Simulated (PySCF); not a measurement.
**One molecule, a ladder of functionals, a line**

Molecule: `[CH3][GeH2][Br]`, CH₅BrGe.

Geometry (Å), atoms numbered from 1 in this order:
```xyz
8

C    -0.977    0.417    0.112
Ge    0.703   -0.529   -0.110
Br    2.380    1.071   -0.118
H    -0.961    0.985    1.052
H    -1.817   -0.293    0.133
H    -1.119    1.118   -0.723
H     1.012   -1.479    1.059
H     0.796   -1.270   -1.454
```

GIAO shieldings (ppm, equivalent atoms averaged) in PySCF on the PBE0-D3(BJ)/def2-SVP geometry, basis pcSseg-2, gas phase, non-relativistic:

```csv
functional,exact exchange (%),σ(Ge2),σ(Br3)
BLYP,0,1267.4,2635.2
BP86,0,1286.0,2667.3
PBE,0,1299.2,2672.7
B3LYP,20,1323.7,2702.6
PBE0,25,1367.8,2750.1
BHandHLYP,50,1406.1,2783.9
HF,100,1536.9,2891.4
```

Task: Fit each shielding as a line in the percentage of exact exchange.

Result: σ(Ge2) = 1285.1 + 2.52 x (rms 12.3 ppm); σ(Br3) = 2663.7 + 2.35 x (rms 16.0 ppm). The functionals also differ in their semilocal parts, which the line can't hold; Hartree–Fock has no correlation at all.

Task: What does the line predict for mPW1PW91 (25 %), and what does the run give?

Result: σ(Ge2): 1348.1 predicted, 1360.1 computed; σ(Br3): 2722.4 predicted, 2745.4 computed ppm.

Timing: 8 timed runs behind this (inputs of 8 atoms) took 15 to 27 s of wall time each (median 25 s), on one thread of Arm Neoverse V1 or Arm Neoverse V2. For example: HF/pcSseg-2 NMR shielding, 15 s; mPW1PW91/pcSseg-2 NMR shielding, 24 s; BP86/pcSseg-2 NMR shielding, 26 s; PBE/pcSseg-2 NMR shielding, 27 s. This isn't a like-for-like benchmark. The hosts were shared with other jobs.
